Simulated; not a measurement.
Reactions of C$_{3}$H$_{7}$BO$_{2}$, SMILES `BC=C(O)OC`.

Calculated with an electronic-structure code (gas phase, PBE0-D4/def2-TZVP geometries, no zero-point term in ΔE). CBS: MP2 limit from def2 TZ/QZ plus the TZ coupled-cluster correction, frozen cores. This one scheme is used for every species. Double bonds are as drawn, so ΔE can hold a change between cis and trans. DFT in def2-TZVPP. For Ge, Se outer-core shells are correlated without core-valence functions, which leaves a few kJ/mol of doubt a bond. Scalar relativity is left out up to krypton. One conformer a species, not always the lowest. Close contacts that the SMILES don't draw, and that count in the energies: Cl···B 2.09 Å in `BC(C)(C)Cl`.

```
                                                      reaction  ωB97M-V (eV)  PBE-D4 (eV)  PBE0-D4 (eV)
         `B/C=C(/O)OC` + `CC(C)Cl` → `BC(C)(C)Cl` + `C=C(O)OC`          0.14         0.14          0.15
  `B/C=C(/O)OC` + `C[NH][GeH3]` → `B[N](C)[GeH3]` + `C=C(O)OC`         -1.29        -1.20         -1.23
                   `B/C=C(/O)OC` + `NCS` → `BNCS` + `C=C(O)OC`         -1.32        -1.24         -1.27
               `B/C=C(/O)OC` + `B1BO1` → `BB1BO1` + `C=C(O)OC`          0.33         0.26          0.28
           `B/C=C(/O)OC` + `CC(N)=O` → `BNC(C)=O` + `C=C(O)OC`         -0.87        -0.73         -0.79
`B/C=C(/O)OC` + `Cl[SiH2][SeH]` → `B[Se][SiH2]Cl` + `C=C(O)OC`         -0.57        -0.55         -0.57
```

Question: Give the CCSD(T)/CBS values in the same order. (Best estimate.)

Answer: The calculation gave: 0.13, -1.35, -1.34, 0.28, -0.93, -0.67 eV.

Largest T1 diagnostic: 0.017, for `BB1BO1`.

Wall times of runs on species here (5 to 13 atoms): PBE-D4/def2-TZVPP single point (14 runs), 0.8 to 4 s each on 2 to 4 threads; CCSD(T)/def2-TZVPP single point (14 runs), 2.6 s to 6.8 min each on 2 to 4 threads, plus one NVIDIA H100 GPU for one of the runs. They ran on various AMD EPYC, Arm Neoverse and Intel Xeon processors (where recorded). Some hosts and some GPUs were shared, and the program was a development build.
